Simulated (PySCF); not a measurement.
Zero-point energy (kcal/mol) of eight silicon and germanium compounds: PBE-D3(BJ) beside r2SCAN-D4, computed with PySCF for isolated molecules in the bases named; differences from unrounded values. The eight are the first of their class met in an unordered collection, after screening for sound electronic states; none was chosen by its value. Each level has its own optimised geometry.

| molecule | basis | r2SCAN-D4 |
|---|---|---|
| C₂H₈FNSi₂, SMILES [Si@H]1([C@@H](F)C[SiH2]1)N | def2-SVP | 61.60 |
| SiH2Br2, SMILES [SiH2](Br)Br | def2-SVP | 12.20 |
| C2H9NSi, SMILES CN(C)[SiH3] | def2-SVP | 66.88 |
| C₂H₆N₂Si₂, SMILES [SiH2]1C=NC=N[SiH2]1 | def2-SVP | 47.70 |
| C₄H₉NSi, SMILES C1CN([SiH3])CC=1 | def2-SVP | 74.64 |
| C3H9FOSi, SMILES CO[Si@@H](C)CF | def2-SVP | 73.57 |
| C2H5F2NSi, SMILES C/C=N/[SiH](F)F | def2-SVP | 46.17 |
| C₃H₇NSi, SMILES NC=C=C[SiH3] | def2-SVP | 55.49 |

### Question
Estimate the PBE-D3(BJ) values and say how PBE-D3(BJ) differs from r2SCAN-D4 over the set. (An estimate is asked for; the answer gives what the named calculation found.)

### Answer

```json
[
 {"molecule": "C₂H₈FNSi₂, SMILES [Si@H]1([C@@H](F)C[SiH2]1)N", "PBE-D3(BJ)": "60.06", "difference": "-1.54"},
 {"molecule": "SiH2Br2, SMILES [SiH2](Br)Br", "PBE-D3(BJ)": "11.81", "difference": "-0.40"},
 {"molecule": "C2H9NSi, SMILES CN(C)[SiH3]", "PBE-D3(BJ)": "65.09", "difference": "-1.80"},
 {"molecule": "C₂H₆N₂Si₂, SMILES [SiH2]1C=NC=N[SiH2]1", "PBE-D3(BJ)": "46.37", "difference": "-1.33"},
 {"molecule": "C₄H₉NSi, SMILES C1CN([SiH3])CC=1", "PBE-D3(BJ)": "72.71", "difference": "-1.94"},
 {"molecule": "C3H9FOSi, SMILES CO[Si@@H](C)CF", "PBE-D3(BJ)": "71.65", "difference": "-1.92"},
 {"molecule": "C2H5F2NSi, SMILES C/C=N/[SiH](F)F", "PBE-D3(BJ)": "44.92", "difference": "-1.24"},
 {"molecule": "C₃H₇NSi, SMILES NC=C=C[SiH3]", "PBE-D3(BJ)": "54.00", "difference": "-1.49"}
]
```
PBE-D3(BJ) lies below r2SCAN-D4 in 8 and above it in 0 of the eight; the mean signed difference is -1.46 and the largest -1.94 kcal/mol.
